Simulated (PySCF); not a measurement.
A structure optimised at PBE-D3(BJ)/def2-SVP, used in a PySCF frequency run:

```xyz
15

C      2.4593     0.0000    -0.3839
C      1.1994     0.0000     0.4774
N      0.0000     0.0000    -0.3063
C     -1.1994     0.0000     0.4774
C     -2.4593     0.0000    -0.3839
H      2.4820    -0.8941    -1.0383
H      2.4820     0.8941    -1.0383
H      3.3747     0.0000     0.2412
H      1.2020    -0.8823     1.1734
H      1.2020     0.8823     1.1734
H     -1.2020     0.8823     1.1734
H     -1.2020    -0.8823     1.1734
H     -2.4820    -0.8941    -1.0383
H     -2.4820     0.8941    -1.0383
H     -3.3747     0.0000     0.2412
```
Charge 0, spin multiplicity 2.

Write its SMILES, formula and point group.

CC[N]CC, C4H10N, C2v

What are its rotational constants (standard atomic weights)?

18.933, 2.1072, 1.9912 GHz
